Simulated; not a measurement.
All-electron atom: Np65+ in [Ar] 3d10. Method: scalar-relativistic Kohn-Sham, PBEsol, spin-polarised, spherical densities, finite nucleus; Fermi nuclear charge, rms radius 5.7436 fm; computed with a radial shooting solver on a logarithmic mesh with Libxc functionals.

Unscreened Slater integrals over Kohn-Sham orbitals (cm^-1). They are taken over the spin-up orbitals.

\begin{tabular}{lr}
integral & value \\ \hline
F0(3d,3d) & 1505900 \\
F2(3d,3d) & 774210 \\
F4(3d,3d) & 499810 \\
F0(3d,3p) & 1408600 \\
F2(3d,3p) & 677130 \\
G1(3d,3p) & 733260 \\
G3(3d,3p) & 487660 \\
F0(3d,3s) & 1426700 \\
G2(3d,3s) & 599840 \\
F0(3d,2p) & 1915600 \\
F2(3d,2p) & 564980 \\
G1(3d,2p) & 526170 \\
G3(3d,2p) & 302310 \\
F0(3p,3p) & 1353500 \\
F2(3p,3p) & 674500 \\
F0(3p,3s) & 1366000 \\
G1(3p,3s) & 892310 \\
F0(3p,2p) & 1802000 \\
F2(3p,2p) & 451660 \\
G0(3p,2p) & 183090 \\
G2(3p,2p) & 200900 \\
F0(3s,3s) & 1381700 \\
F0(3s,2p) & 1806900 \\
G1(3s,2p) & 187040 \\
F0(2p,2p) & 3812400 \\
F2(2p,2p) & 1787700 \\
\end{tabular}

The calculation behind this took 0.13 s of wall time on one thread (processor not recorded).
